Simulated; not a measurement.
CH8B2S⁻, that is mu-SMe-B2H5 with one electron more. The state is a doublet with charge -1. Geometry B3LYP-D4/def2-SVP, that of the neutral singlet; atoms count from 1.

| atom | x (Å) | y (Å) | z (Å) |
| --- | --- | --- | --- |
| B1 | -0.389 | -1.065 | -0.841 |
| S2 | 0.363 | 0.706 | -0.796 |
| C3 | 1.552 | 0.641 | 0.594 |
| B4 | -1.343 | 0.426 | 0.049 |
| H5 | -1.480 | -0.900 | -0.082 |
| H6 | 0.261 | -1.854 | -0.205 |
| H7 | -0.801 | -1.335 | -1.937 |
| H8 | 2.523 | 0.315 | 0.199 |
| H9 | 1.199 | -0.060 | 1.360 |
| H10 | 1.640 | 1.651 | 1.016 |
| H11 | -2.235 | 0.904 | -0.600 |
| H12 | -1.291 | 0.572 | 1.243 |

The highest occupied level of the charge -1 doublet lies above zero (up to 1.68 eV). By energy differences it is unbound by 0.71 eV (vertical, against the charge 0 singlet, at PBE0-D4/def2-TZVPD) and held by the finite basis.

Estimate the Mulliken populations from the PBE0/def2-TZVPD orbitals of the program.


| atom | charge (e) | spin (α − β) |
| --- | --- | --- |
| B1 | -0.86 | 0.71 |
| S2 | 0.80 | -0.91 |
| C3 | -0.89 | 0.39 |
| B4 | -0.85 | 0.71 |
| H5 | 0.20 | 0.04 |
| H6 | -0.04 | 0.04 |
| H7 | -0.02 | 0.01 |
| H8 | 0.28 | -0.03 |
| H9 | 0.18 | 0.01 |
| H10 | 0.28 | -0.03 |
| H11 | -0.02 | 0.01 |
| H12 | -0.04 | 0.04 |
Mulliken values depend strongly on the basis. With diffuse functions, as here, like atoms can get unlike values, and bond orders can come out too low or too high.

Where does the spin sit?

Summed by element: B 1.42, S -0.91, C 0.39, H 0.11, of 1 unpaired in all. Largest on single atoms: S2 -0.91, B1 0.71, B4 0.71.

And the Mayer bond orders between heavy atoms (over 0.3)?

B1–C3 0.48 (2.96 Å); B1–B4 1.26 (1.98 Å); S2–C3 0.42 (1.83 Å); C3–B4 0.48 (2.95 Å).
